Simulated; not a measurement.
Coupled-cluster diagnostics for B7C2⁻.

Geometry of the singlet (B3LYP-D4/def2-SVPD):

```csv
atom,x (Å),y (Å),z (Å)
B1,-0.8456,1.0895,0.4959
B2,0.1604,-1.9394,0.3567
B3,-1.5237,0.0257,1.3960
B4,0.1903,1.6566,-0.6058
B5,1.3348,1.6819,-1.6667
B6,0.8409,-0.8774,-0.5461
B7,-1.0343,-1.5268,1.3492
C8,1.2552,0.3604,-1.2497
C9,-0.3780,-0.4704,0.4706
```

Correlated methods freeze 9 core orbitals. Another isomer (singlet) lies 1.90 eV lower at PBE0-D4/def2-TZVPD; other spin states weren't run for this one.

Task: Estimate the CCSD(T) correlation energy, the shares of MP2 and (T), T1 and the reference's ⟨S²⟩ for: charge -1, singlet, own geometry in def2-SVPD; and the rough time on 4 threads of Arm Neoverse V2 on a shared host.

Result: 
```tsv
state	basis	correlation (eV)	MP2 share (%)	(T) share (%)	T1	⟨S²⟩ (pure)	wall time	remarks
charge -1, singlet, own geometry	def2-SVPD	-25.959	92.6	7.3	0.019	0.00 (0.00)	44 s	restricted SCF unstable
```
Customary marks for T1 are 0.02 (closed shells), 0.045 (open shells) and about 0.05 (3d metals). T1 stays under 0.02 throughout.
